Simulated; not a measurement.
Reactions of AlBrH$_{2}$S, SMILES `[SH][AlH][Br]`.

Calculated with an electronic-structure code (gas phase, PBE0-D4/def2-TZVP geometries, no zero-point term in ΔE). CCSD(T)/CBS is the MP2 limit (def2-TZVPP, def2-QZVPP) plus CCSD(T) − MP2 in def2-TZVPP, frozen cores. This one scheme is used for every species, atoms too. DFT in def2-TZVPP. B3LYP here is the variant with VWN-RPA as its local correlation; programs differ in this. No spin–orbit coupling; open shells (•) take unrestricted orbitals. Spin–orbit coupling would lower the free atoms: a little for Al, S; clearly for Br. Bonds to Br are less sure, by a few kJ/mol each and by 10 to 20 or more in all where they break to atoms, as the def2 sets lack core-valence functions. Scalar relativity is left out up to krypton. Each species was taken in one conformer, which may not be the lowest.

```
                                                     reaction  CCSD/CBS(def2) (kcal/mol)  r2SCAN-D4 (kcal/mol)  B3LYP-D4 (kcal/mol)  PBE-D4 (kcal/mol)  CCSD(T)/CBS(def2) (kcal/mol)
              `[SH][AlH][Br]` + CH₃OH → `C[O][AlH][Br]` + H₂S                       -5.8                  -5.4                 -6.9               -3.9                          -5.5
`[SH][AlH][Br]` + `FC[SiH3]` → `F[CH]([SiH3])[AlH][SH]` + HBr                       42.0                  40.5                 39.7               38.0                          41.1
                      `[SH][AlH][Br]` → Al• + Br• + 2 H• + S•                      329.8                 335.9                326.8              330.8                         335.3
                    `[SH][AlH][Br]` + H₂ → `[AlH2][Br]` + H₂S                       23.0                  25.5                 23.4               24.7                          24.2
                     `[SH][AlH][Br]` → `[AlH][Br]`• + `[SH]`•                       96.5                  94.4                 92.7               94.9                          98.7
                    `[SH][AlH][Br]` + H₂ → `[AlH2][SH]` + HBr                       34.9                  36.3                 34.3               34.3                          35.6
            `[SH][AlH][Br]` + `NCF` → `FC[NH][AlH][SH]` + HBr                       19.5                  19.5                 18.3               19.1                          19.2
             `[SH][AlH][Br]` + `C=N` → `C=[N][AlH][SH]` + HBr                       23.0                  21.3                 20.2               21.0                          22.8
                `[SH][AlH][Br]` + HBr → `[Br][AlH][Br]` + H₂S                      -11.5                 -10.3                -10.5               -9.3                         -11.1
  `[SH][AlH][Br]` + `NC[SiH3]` → `[SiH3]C[NH][AlH][SH]` + HBr                       18.5                  17.8                 16.3               16.9                          17.9
```

Largest T1 diagnostic: 0.018, for Al•.

Wall-clock times of runs on species here (2 to 13 atoms): PBE-D4/def2-TZVPP single point (19 runs), 0.1 to 3.7 s each; B3LYP-D4/def2-TZVPP single point (19 runs), 0.1 to 8 s each; r2SCAN-D4/def2-TZVPP single point (19 runs), 0.2 to 7 s each; PBE0-D4/def2-TZVP relaxation (19 runs), 0.15 to 80 s each; CCSD(T)/def2-TZVPP single point (19 runs), 0.1 s to 4.8 min each; PBE0-D4/def2-TZVP vibrational analysis (16 runs), 0.15 to 93 s each. They ran on 2 to 4 threads of various AMD EPYC and Arm Neoverse processors (where recorded). Some hosts were shared, and the program was a development build.
